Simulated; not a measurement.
Th, configuration [Rn] 6d2 7s1 7d1 (not the ground configuration). Method: scalar-relativistic Kohn-Sham, Wu-Cohen GGA, spin-polarised, spherical densities, finite nucleus; open shells are filled with parallel spins first (spin-orbit coupling, left out, can overturn this in heavy ions); Fermi nuclear charge, rms radius 5.7848 fm; computed with a radial shooting solver on a logarithmic mesh with Libxc functionals.

Local quantities along the radius. ELF = 1/(1 + alpha^2) is the electron localisation function; alpha = (tau - tau_W)/tau_unif compares the Pauli kinetic energy density with that of the uniform gas (summed over spins). tau is taken from the large components.

```
   r/bohr * ELF (the largest magnitude, 0.999, reaches the edge; | marks zero)
 0.001609 |                                                      *
 0.002269 |                                                      *
 0.003227 |                                                      *
 0.004588 |                                                      *
 0.006524 |                                                     *
 0.009277 |                                                 *
  0.01319 |                                  *
  0.01861 |                  *
  0.02646 |                        *
  0.03762 |                                       *
  0.05349 |                                   *
  0.07606 |                  *
   0.1082 |                                 *
   0.1526 |                                  *
   0.2169 |                *
   0.3084 |                                     *
   0.4386 |                           *
   0.6236 |                      *
   0.8867 |                                 *
    1.261 |                  *
    1.779 |                                  *
    2.529 |                         *
    3.596 |                     *
    5.113 |       *
     7.27 |*
    10.34 |    *
    14.58 |  *
    20.73 *
    29.48 *
```

On this mesh the ELF has minima near r = 0.019, 0.076, 0.22, 0.52, 1.3, 7.3 bohr, which separate the shells, and maxima near 0.045 (0.74), 0.13 (0.71), 0.31 (0.70), 0.74 (0.64), 1.8 (0.63), 3.6 (0.40).

Self-consistent cycle (total energy in hartree, residual of the potential): 1: -26430.94212, 8e+00; 2: -26432.26928, 5e+00; 3: -26431.92867, 8e-01; 4: -26431.72723, 6e-02; 5: -26431.73538, 1e-02; 6: -26431.73934, 2e-03; 7: -26431.73939, 7e-04; 8: -26431.73940, 2e-04; 9: -26431.73940, 1e-04; 10: -26431.73940, 2e-05; 11: -26431.73940, 8e-06; 12: -26431.73940, 7e-07; 13: -26431.73940, 3e-07; 14: -26431.73940, 1e-07; 15: -26431.73940, 9e-08; 16: -26431.73940, 3e-08; 17: -26431.73940, 8e-09.

The calculation behind this took 0.5 s on one thread (processor not recorded).
